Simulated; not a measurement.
Results of a calculation; reference values are marked as such.
All-electron atom: Xe3+ in [Kr] 4d10 5s2 5p3. Level of theory: Dirac Kohn-Sham, PBE, spin-unpolarised, spherical densities, finite nucleus; open shells fill j = l - 1/2 first; Fermi nuclear charge, rms radius 4.7859 fm (a radial shooting solver on a logarithmic mesh with Libxc functionals).

X-ray form factor f0, the Fourier transform of the density (f0(0) = 51):

| sin(theta)/lambda (1/angstrom) | f0 (electrons) |
|---|---|
| 0.05 | 50.349 |
| 0.1 | 48.550 |
| 0.15 | 45.988 |
| 0.2 | 43.095 |
| 0.25 | 40.201 |
| 0.3 | 37.481 |
| 0.4 | 32.721 |
| 0.5 | 28.749 |
| 0.6 | 25.439 |
| 0.8 | 20.627 |
| 1 | 17.596 |
| 1.25 | 14.877 |
| 1.5 | 12.482 |
| 2 | 8.561 |

Time and hardware: the calculation behind this needed 0.13 s of wall time on one thread (processor not recorded).
